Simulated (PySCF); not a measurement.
## NMR data sheet: C4H12BN

| Property | Result |
| --- | --- |
| Formula | C4H12BN |
| SMILES | CB(C)N(C)C |
| InChI | InChI=1S/C4H12BN/c1-5(2)6(3)4/h1-4H3 |
| Carbon signals | 2 |
| Proton signals | 2 |

Bonds (- single, = double, # triple, : aromatic): C1-B2, B2-C3, B2-N4, N4-C5, N4-C6. C1 carries H7, H8, H9; C3 carries H10, H11, H12; C5 carries H13, H14, H15; C6 carries H16, H17, H18.

Calculated, not measured (PySCF): J: B3LYP/pcJ-1 (spin–dipole term only in couplings to heteroatoms), shielding tensors at KT3/pcSseg-1 (GIAO), PBE0-D3(BJ)/def2-SVP geometry. Averaged over atoms made equivalent by symmetry, fast rotation or ring inversion, single conformer, no solvent model, non-relativistic.

Scale: $^{1}$H (31.32 ppm) and $^{13}$C (182.31 ppm) against TMS; BF3·OEt2 for $^{11}$B (100.51 ppm); $^{15}$N (262.01 ppm) vs NH3 (reference shieldings calculated alike).

```tsv
carbon	δC, type	δH (multiplicity, J in Hz)	HMBC from (abs. J ≥ 3 Hz)	span of the C tensor (ppm)
C1/C3	5.9, CH3	0.41 (s)	–	13
C5/C6	39.7, CH3	2.69 (s)	H13/H14/H15/H16/H17/H18	58
```

Other nuclei:
```
atoms   nucleus                environment  δ (ppm)  σ (ppm)
   B2  $^{11}$B     boron bonded to 2 C, N     40.1     60.4
   N4  $^{15}$N  nitrogen bonded to 2 C, B    119.4    142.7
```

Selected couplings (Hz, signed; the shortest-range and largest first, 30 at most; isotopes $^{13}$C, $^{1}$H, $^{11}$B, $^{15}$N): $^{1}J$(C5,H13) 139.5, $^{1}J$(C1,H7) 123.1, $^{1}J$(C1,B2) 59.4, $^{1}J$(B2,N4) -30.1, $^{1}J$(N4,C5) -11.0, $^{2}J$(B2,H7) -5.0, $^{2}J$(B2,C5) 2.6, $^{2}J$(C1,N4) -2.1, $^{3}J$(C1,C5) 3.3, $^{3}J$(B2,H13) 2.7, $^{3}J$(N4,H7) -1.9.

δC 39.7: methyl carbon bonded to N; pulled downfield by the heteroatom. δC 5.9: methyl carbon bonded to B. δH 2.69: hydrogen on a methyl carbon bonded to N; its carbon carries N, hence the downfield position. δH 0.41: hydrogen on a methyl carbon bonded to B.

A carbon bonded to boron is broadened by the quadrupolar boron nucleus and is often missing from a measured spectrum. Shifts are as computed, not scaled to solution data. Of 1211 compounds with measured shifts, 218 miss one by over three times the rms of a fit or turn the order of signals round; such compounds aren't used in these exercises. Experimental scales use liquid or dissolved standards, which lie at an offset from isolated NH3 (liquid NH3: subtract about 20 ppm).

Wall-clock times with 18 atoms in the input: KT3/pcSseg-1 NMR shielding, 26 s; B3LYP/pcJ-1 indirect spin-spin coupling, 68 s. They ran on one thread (processor not recorded). Each time covers all that its run computed.
